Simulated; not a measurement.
The numbers below are computed, except where a source is named.
Question: Species: Cm4+. Configuration: [Hg] 5f(5/2: 6, 7/2: 1) 6p(1/2: 1, 3/2: 4) (not the ground configuration). Code: a radial shooting solver on a logarithmic mesh with Libxc functionals. Model: Dirac Kohn-Sham, relativistic LDA (MacDonald-Vosko exchange, VWN5 correlation), spin-unpolarised, spherical densities, finite nucleus; Fermi nuclear charge, rms radius 5.8153 fm.

Spin-orbit splittings of the eigenvalues, e(l+1/2) - e(l-1/2), with zeta = 2 splitting/(2l+1) and mean radii in bohr:

| shell | occ. | splitting (eV) | zeta (eV) | <r> j=l-1/2 | <r> j=l+1/2 |
|---|---|---|---|---|---|
| 2p | 6 | 4661 | 3107 | 0.04278 | 0.05350 |
| 3p | 6 | 1087 | 725.0 | 0.1297 | 0.1490 |
| 3d | 10 | 216.7 | 86.70 | 0.1280 | 0.1336 |
| 4p | 6 | 290.1 | 193.4 | 0.2971 | 0.3346 |
| 4d | 10 | 52.92 | 21.17 | 0.3292 | 0.3402 |
| 4f | 14 | 14.35 | 4.101 | 0.3252 | 0.3305 |
| 5p | 6 | ? | ? | 0.6364 | 0.7161 |
| 5d | 10 | 10.93 | 4.373 | 0.7900 | 0.8176 |
| 5f | 7 | 1.482 | 0.4234 | 1.154 | 1.181 |
| 6p | 5 | 12.75 | 8.497 | 1.468 | 1.677 |

Estimate the 5p splitting.

Answer: 72.75 eV (zeta = 48.50 eV).

Run time: the run behind this needed 0.19 s on one thread (processor not recorded).
